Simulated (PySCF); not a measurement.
Identify the unknown among the candidates.

* NMR, other nuclei: isotropic shieldings of nuclei other than C and H, by class: -374 (1 O), -112 (1 O), 39 (1 O) ppm [GIAO PBE0/pcSseg-1]
* Polarisability: 54.0 au [PBE0/def2-SVPD]
* Rotational structure: rotational constants A, B, C: 9.152, 1.611, 1.501 GHz [GFN2-xTB]
* UV, strongest line: among the 6 lowest singlet transitions: S4 at 6.76 eV (183 nm, f = 0.013) [TDDFT PBE0/def2-SVPD]
* Triplet: lowest triplet excitation (Tamm–Dancoff): 3.52 eV [TDA PBE0/def2-SVPD]
* 13C NMR: chemical shifts (computed TMS as zero) by class: 208.2 (1 C), 169.9 (1 C), 71.6 (1 C), 47.2 (1 C) ppm [GIAO PBE0/pcSseg-1]
* UV, first state: lowest singlet excitation: 4.16 eV (298 nm, f = 0.000) [TDDFT PBE0/def2-SVPD]
* 1H NMR: chemical shifts (computed TMS as zero) by class: 10.29 (1 H), 4.44 (1 H), 3.80 (1 H), 3.21 (1 H) ppm [GIAO PBE0/pcSseg-1]
* Dipole: 1.73 D [PBE0/def2-SVPD]

Electronic properties: PySCF, gas phase, density fitting. Levels stand in brackets. Geometry: GFN2-xTB, one conformer, isolated molecule. NMR classes are plain means over equivalent atoms (diastereotopic ones count apart unless rotation or inversion swaps them), as if these changed places fast.

Question: Which candidate is it?
A. `O=C[C@@H]1CC(=O)O1`
B. `CO/C=P/C(C)=O`
C. `Cc1coc(=O)o1`
D. `CCc1ncno1`

Answer: A. It is `O=C[C@@H]1CC(=O)O1`. Numbering: `[O:1]=[CH:2][C@@H:3]1[CH2:4][C:5](=[O:6])[O:7]1`. Its formula, C4H4O3, gives 3 degrees of unsaturation: 1 ring and 2 π bonds in the structure found. 4 carbons fall into 4 classes; from least to most shielded: aldehyde carbon [C2] (208.2 ppm), ester carbonyl carbon [C5] (169.9 ppm), ring sp3 carbon bound to oxygen [C3] (71.6 ppm), sp3 carbon next to a carbonyl [C4] (47.2 ppm). Hydrogen classes from least to most shielded: 1 H on an aldehyde carbon, C2 (10.29 ppm), 1 H on an sp3 carbon bound to oxygen, C3 (4.44 ppm), 1 H on an sp3 carbon next to a carbonyl, C4 (3.80 ppm), 1 H on an sp3 carbon next to a carbonyl, C4 (3.21 ppm). The other shieldings belong to: -374 ppm, aldehyde oxygen [O1]; -112 ppm, ester carbonyl oxygen [O6]; 39 ppm, ester single-bonded oxygen [O7]. S1 is mainly HOMO→LUMO (weight 0.97); the largest Löwdin shares of the orbital it empties are 0.54 on the aldehyde oxygen, 0.16 on the aldehyde carbon, 0.11 on the sp3 carbon bound to oxygen and 0.08 on the formyl hydrogen, of the orbital it fills 0.40 on the aldehyde carbon, 0.33 on the aldehyde oxygen, 0.08 on the sp3 carbon bound to oxygen and 0.06 on the formyl hydrogen. The optimised geometry has point group C1 and is an asymmetric top.

The others, at the same levels:
- `Cc1coc(=O)o1` fails: its computed 13C shifts are 158.0 (1 C), 148.5 (1 C), 132.4 (1 C), 12.9 (1 C) ppm, 1H shifts are 6.77 (1 H), 2.20 (3 H) ppm and lowest singlet excitation is 6.31 eV (196 nm, f = 0.008) (against 4.16 eV).
- `CO/C=P/C(C)=O` fails: it has 7 hydrogens where the 1H data count 4; its computed 13C shifts are 237.3 (1 C), 221.9 (1 C), 62.9 (1 C), 39.5 (1 C) ppm, 1H shifts are 10.68 (1 H), 4.00 (3 H), 2.60 (3 H) ppm and rotational constant A is 5.921 GHz (against 9.152 GHz).
- `CCc1ncno1` fails: it has 6 hydrogens where the 1H data count 4; its computed 13C shifts are 188.7 (1 C), 163.0 (1 C), 25.1 (1 C), 16.9 (1 C) ppm, 1H shifts are 8.34 (1 H), 3.11 (2 H), 1.40 (3 H) ppm and rotational constant A is 7.167 GHz (against 9.152 GHz).

Each candidate is one conformer, not necessarily the lowest. Dipoles, sizes and rotational constants follow the conformer. The torsions of the flexible species, by atom-mapped SMILES:
- `[O:1]=[CH:2][C@@H:3]1[CH2:4][C:5](=[O:6])[O:7]1`: O1–C2–C3–C4 -90°
- `[CH3:1][O:2]/[CH:3]=[P:4]/[C:5]([CH3:6])=[O:7]`: C1–O2–C3–P4 180°, C3–P4–C5–C6 180°
- `[CH3:1][CH2:2][c:3]1[n:4][cH:5][n:6][o:7]1`: C1–C2–C3–N4 -93°

Run times: 7 timed runs behind this (inputs of 11 to 14 atoms) took 9.5 s to 1.8 min of wall time each (median 18 s), on one thread of various AMD EPYC, Arm Neoverse and Intel Xeon processors (where recorded). For example: TDDFT PBE0/def2-SVPD (2 runs, 11 atoms), 14 to 18 s each; PBE0/pcSseg-1 NMR shielding (4 runs, 11 to 14 atoms), 9.5 to 54 s each. This isn't a like-for-like benchmark. Some hosts were shared with other jobs, which can slow a run.
